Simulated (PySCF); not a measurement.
These compounds are isomers of formula CH8F2Si3.

A. SMILES F[C@@H]([SiH3])[Si@@H](F)[SiH3]
B. `[SiH](C(F)F)([SiH3])[SiH3]`
C. `C[Si@](F)([SiH3])[SiH2]F`

Spectrum 1. ¹³C{¹H} NMR (computed): δ 5.0 (CH3).

Spectrum 2. ¹³C{¹H} NMR (computed): δ 129.7 (CH).

Spectrum 3. ¹³C{¹H} NMR (computed): δ 81.9 (CH).

Level of theory: NMR shieldings at PBE0/pcSseg-1/GIAO, coordinates at the GFN2-xTB level, in PySCF (averaged over atoms made equivalent by symmetry, fast rotation or ring inversion, relativity neglected, in vacuum, single conformer).

References, each an isolated molecule treated in the same way: ¹³C against TMS. Splittings of carbon signals by F and P are missing where no couplings were computed. Shifts are as computed. Against solution values, carbons near 30 ppm lie about +3 ppm off and those near 130 ppm about +5 ppm. Of 1211 compounds with measured shifts, 218 miss one by over three times the rms of a fit or turn the order of signals round; such compounds aren't used in these exercises.

Which spectrum belongs to which compound?

## Answers

1–C, 2–B, 3–A.

- Spectrum 1 (C): a single ¹³C signal, at 5.0 ppm (methyl carbon bonded to Si).
- Spectrum 2 (B): a single ¹³C signal, at 129.7 ppm (sp3 CH bonded to 2 F and Si).
- Spectrum 3 (A): a single ¹³C signal, at 81.9 ppm (sp3 CH bonded to F and 2 Si).

Time and hardware: 3 timed runs behind this (PBE0/pcSseg-1 NMR shielding; inputs of 14 atoms) took 18 to 35 s of wall time each, on one thread of Arm Neoverse N1 or Arm Neoverse V2. The hosts were shared with other jobs, which can slow a run.
